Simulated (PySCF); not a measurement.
Isomers of C7H14OSi.

All values: PBE0/pcSseg-1 (PySCF) at GFN2-xTB geometries, gas phase, one conformer each.

Task: Rank by dipole moment, highest first.
A. `[CH3:1][CH2:2][CH2:3][C@@H:4]1[CH2:5][C@@:6]1([SiH3:7])[CH:8]=[O:9]` with C1–C2–C3–C4 62°, C2–C3–C4–C5 145°, C5–C6–C8–O9 -146°
B. `[CH2:1]=[CH:2][O:3]/[CH:4]=[CH:5]\[C@H:6]([CH3:7])[SiH2:8][CH3:9]` with C1–C2–O3–C4 -14°, C2–O3–C4–C5 158°, C4–C5–C6–C7 -141°, C5–C6–Si8–C9 -60°
C. `[CH2:1]=[C:2](/[CH:3]=[CH:4]\[O:5][CH2:6][CH3:7])[SiH2:8][CH3:9]` with C1–C2–C3–C4 175°, C3–C4–O5–C6 162°, C4–O5–C6–C7 173°, C1–C2–Si8–C9 5°
D. `[CH2:1]=[C:2]([CH3:3])[C@:4]1([CH2:5][O:6][CH3:7])[CH2:8][SiH2:9]1` with C1–C2–C4–C5 117°, C2–C4–C5–O6 161°, C4–C5–O6–C7 178°
E. `[CH2:1]=[C:2]([CH3:3])[C@:4]1([O:5][CH2:6][CH3:7])[CH2:8][SiH2:9]1` with C1–C2–C4–O5 17°, C2–C4–O5–C6 74°, C4–O5–C6–C7 180°
F. `[CH2:1]=[CH:2][C@:3]([CH:4]=[O:5])([CH2:6][CH3:7])[CH2:8][SiH3:9]` with C1–C2–C3–C4 -105°, C2–C3–C4–O5 -98°, C2–C3–C6–C7 -65°, C2–C3–C8–Si9 180°

Result: A (3.36 D), F (2.72 D), C (2.41 D), D (1.59 D), E (1.33 D), B (0.80 D).

Task: Rank by the highest Hirshfeld charge on any atom, lowest value first.
A. `[CH2:1]=[C:2]([CH3:3])[C@:4]1([O:5][CH2:6][CH3:7])[CH2:8][SiH2:9]1` with C1–C2–C4–O5 17°, C2–C4–O5–C6 74°, C4–O5–C6–C7 180°
B. `[CH3:1][CH2:2][C@@H:3]1[CH2:4][C@:5]1([SiH3:6])[C:7]([CH3:8])=[O:9]` with C1–C2–C3–C4 155°, C4–C5–C7–C8 28°
C. `[CH2:1]=[CH:2][O:3]/[CH:4]=[CH:5]\[C@H:6]([CH3:7])[SiH2:8][CH3:9]` with C1–C2–O3–C4 -14°, C2–O3–C4–C5 158°, C4–C5–C6–C7 -141°, C5–C6–Si8–C9 -60°
D. `[CH3:1][CH2:2][CH2:3][C@@H:4]1[CH2:5][C@@:6]1([SiH3:7])[CH:8]=[O:9]` with C1–C2–C3–C4 62°, C2–C3–C4–C5 145°, C5–C6–C8–O9 -146°

Result: A (+0.284 e), D (+0.296 e), B (+0.313 e), C (+0.341 e).

Task: Rank by HOMO–LUMO gap, highest first.
A. `[CH2:1]=[CH:2][O:3]/[CH:4]=[CH:5]\[C@H:6]([CH3:7])[SiH2:8][CH3:9]` with C1–C2–O3–C4 -14°, C2–O3–C4–C5 158°, C4–C5–C6–C7 -141°, C5–C6–Si8–C9 -60°
B. `[CH3:1][CH2:2][CH2:3][C@@H:4]1[CH2:5][C@@:6]1([SiH3:7])[CH:8]=[O:9]` with C1–C2–C3–C4 62°, C2–C3–C4–C5 145°, C5–C6–C8–O9 -146°
C. `[CH3:1][CH2:2][C@@H:3]1[CH2:4][C@:5]1([SiH3:6])[C:7]([CH3:8])=[O:9]` with C1–C2–C3–C4 155°, C4–C5–C7–C8 28°
D. `[CH2:1]=[C:2](/[CH:3]=[CH:4]\[O:5][CH2:6][CH3:7])[SiH2:8][CH3:9]` with C1–C2–C3–C4 175°, C3–C4–O5–C6 162°, C4–O5–C6–C7 173°, C1–C2–Si8–C9 5°
E. `[CH2:1]=[CH:2][C@:3]([CH:4]=[O:5])([CH2:6][CH3:7])[CH2:8][SiH3:9]` with C1–C2–C3–C4 -105°, C2–C3–C4–O5 -98°, C2–C3–C6–C7 -65°, C2–C3–C8–Si9 180°

Result: B (6.83 eV), C (6.55 eV), A (6.36 eV), E (6.21 eV), D (5.54 eV).

All values together:

| SMILES | μ (D) | HOMO (eV) | LUMO (eV) | lowest IAO charge (e) | highest IAO charge (e) | lowest Hirshfeld charge (e) | highest Hirshfeld charge (e) |
| --- | --- | --- | --- | --- | --- | --- | --- |
| CCC[C@@H]1C[C@@]1([SiH3])C=O | 3.36 | -7.50 | -0.67 | -0.419 (C) | +0.598 (Si) | -0.216 (O) | +0.296 (Si) |
| COCC/C(C)=C1/C[SiH2]1 | 0.98 | -6.82 | -0.18 | -0.531 (C) | +0.627 (Si) | -0.172 (C) | +0.298 (Si) |
| CC[C@@H]1C[C@]1([SiH3])C(C)=O | 2.79 | -7.18 | -0.63 | -0.471 (C) | +0.624 (Si) | -0.225 (O) | +0.313 (Si) |
| C=C(C)[C@]1(OCC)C[SiH2]1 | 1.33 | -6.34 | -0.05 | -0.525 (C) | +0.569 (Si) | -0.173 (C) | +0.284 (Si) |
| C=CO/C=C\[C@H](C)[SiH2]C | 0.80 | -6.32 | 0.04 | -0.713 (C) | +0.764 (Si) | -0.216 (C) | +0.341 (Si) |
| C=C[C@](C=O)(CC)C[SiH3] | 2.72 | -7.25 | -1.05 | -0.534 (C) | +0.583 (Si) | -0.211 (O) | +0.312 (Si) |
| C=C(/C=C\OCC)[SiH2]C | 2.41 | -6.08 | -0.54 | -0.724 (C) | +0.768 (Si) | -0.221 (C) | +0.313 (Si) |
| CCOC/C(C)=C1\C[SiH2]1 | 1.08 | -6.90 | -0.32 | -0.532 (C) | +0.629 (Si) | -0.172 (C) | +0.302 (Si) |
| C=C(C)[C@]1(COC)C[SiH2]1 | 1.59 | -6.26 | 0.00 | -0.521 (C) | +0.626 (Si) | -0.171 (C) | +0.287 (Si) |

Conformers: `[CH3:1][CH2:2][CH2:3][C@@H:4]1[CH2:5][C@@:6]1([SiH3:7])[CH:8]=[O:9]` with C1–C2–C3–C4 62°, C2–C3–C4–C5 145°, C5–C6–C8–O9 -146°; `[CH3:1][O:2][CH2:3][CH2:4]/[C:5]([CH3:6])=[C:7]1/[CH2:8][SiH2:9]1` with C1–O2–C3–C4 75°, O2–C3–C4–C5 179°, C3–C4–C5–C6 -74°; `[CH3:1][CH2:2][C@@H:3]1[CH2:4][C@:5]1([SiH3:6])[C:7]([CH3:8])=[O:9]` with C1–C2–C3–C4 155°, C4–C5–C7–C8 28°; `[CH2:1]=[C:2]([CH3:3])[C@:4]1([O:5][CH2:6][CH3:7])[CH2:8][SiH2:9]1` with C1–C2–C4–O5 17°, C2–C4–O5–C6 74°, C4–O5–C6–C7 180°; `[CH2:1]=[CH:2][O:3]/[CH:4]=[CH:5]\[C@H:6]([CH3:7])[SiH2:8][CH3:9]` with C1–C2–O3–C4 -14°, C2–O3–C4–C5 158°, C4–C5–C6–C7 -141°, C5–C6–Si8–C9 -60°; `[CH2:1]=[CH:2][C@:3]([CH:4]=[O:5])([CH2:6][CH3:7])[CH2:8][SiH3:9]` with C1–C2–C3–C4 -105°, C2–C3–C4–O5 -98°, C2–C3–C6–C7 -65°, C2–C3–C8–Si9 180°; `[CH2:1]=[C:2](/[CH:3]=[CH:4]\[O:5][CH2:6][CH3:7])[SiH2:8][CH3:9]` with C1–C2–C3–C4 175°, C3–C4–O5–C6 162°, C4–O5–C6–C7 173°, C1–C2–Si8–C9 5°; `[CH3:1][CH2:2][O:3][CH2:4]/[C:5]([CH3:6])=[C:7]1\[CH2:8][SiH2:9]1` with C1–C2–O3–C4 177°, C2–O3–C4–C5 -69°, O3–C4–C5–C6 -61°; `[CH2:1]=[C:2]([CH3:3])[C@:4]1([CH2:5][O:6][CH3:7])[CH2:8][SiH2:9]1` with C1–C2–C4–C5 117°, C2–C4–C5–O6 161°, C4–C5–O6–C7 178°.

Timing: 9 timed runs behind this (PBE0/pcSseg-1 NMR shielding; inputs of 23 atoms) needed 45 s to 2 min of wall time each (median 86 s), on one thread of various Arm Neoverse processors. The hosts were shared, so the times are rough.
